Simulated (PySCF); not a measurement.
One of the candidates below gave these computed data.

All candidates are C5H10OSi.

- Polarisability: 99.1 au [wB97X-D/def2-SVPD]
- Rotational structure: rotational constants A, B, C: 4.136, 1.127, 0.900 GHz [GFN2-xTB]
- UV, first state: lowest singlet excitation: 5.45 eV (227 nm, f = 0.828) [TDDFT wB97X-D/def2-SVPD]
- Dipole: 1.87 D [wB97X-D/def2-SVPD]
- Triplet: lowest triplet excitation (Tamm–Dancoff): 3.17 eV [TDA wB97X-D/def2-SVPD]

Gas-phase values; electronic properties from PySCF, density fitting. Levels stand in brackets. Isolated species at its GFN2-xTB geometry (one conformer only).

Task: Which candidate is it?
A. `C=C/C=C(/C)O[SiH3]`
B. `C=C/C=C/O[SiH2]C`
C. `CO[C@@H]1C=CC[SiH2]1`
D. `C=C/C=C\[SiH2]OC`

Result: A. It is `C=C/C=C(/C)O[SiH3]`. Numbering: `[CH2:1]=[CH:2]/[CH:3]=[C:4](/[CH3:5])[O:6][SiH3:7]`. Its formula, C5H10OSi, gives 2 degrees of unsaturation: 0 rings and 2 π bonds in the structure found. The optimised geometry has point group Cs and is an asymmetric top.

The others, at the same levels:
- `C=C/C=C\[SiH2]OC` fails: its computed static isotropic polarisability is 95.0 au (against 99.1 au), rotational constant A is 3.094 GHz (against 4.136 GHz) and smallest rotational constant is 1.084 GHz (against 0.900 GHz).
- `C=C/C=C/O[SiH2]C` fails: its computed lowest singlet excitation is 5.62 eV (221 nm, f = 0.959) (against 5.45 eV), rotational constant A is 10.449 GHz (against 4.136 GHz) and smallest rotational constant is 0.662 GHz (against 0.900 GHz).
- `CO[C@@H]1C=CC[SiH2]1` fails: its computed lowest singlet excitation is 6.30 eV (197 nm, f = 0.021) (against 5.45 eV), lowest triplet excitation (Tamm–Dancoff) is 4.58 eV (against 3.17 eV) and static isotropic polarisability is 87.5 au (against 99.1 au).

Each candidate is one conformer, not necessarily the lowest. Dipoles, sizes and rotational constants follow the conformer. The torsions of the flexible species, by atom-mapped SMILES:
- `[CH2:1]=[CH:2]/[CH:3]=[C:4](/[CH3:5])[O:6][SiH3:7]`: C1–C2–C3–C4 180°, C3–C4–O6–Si7 180°
- `[CH2:1]=[CH:2]/[CH:3]=[CH:4]\[SiH2:5][O:6][CH3:7]`: C1–C2–C3–C4 -178°, C3–C4–Si5–O6 39°, C4–Si5–O6–C7 53°
- `[CH2:1]=[CH:2]/[CH:3]=[CH:4]/[O:5][SiH2:6][CH3:7]`: C1–C2–C3–C4 180°, C3–C4–O5–Si6 180°, C4–O5–Si6–C7 180°

The conformers of `CO[C@@H]1C=CC[SiH2]1` aren't listed.

Cost: 4 timed runs behind this (TDDFT wB97X-D/def2-SVPD; inputs of 17 atoms) took 30 s to 1.9 min of wall time each, on one thread of various Arm Neoverse processors (where recorded). Some hosts were shared, so the times are rough.
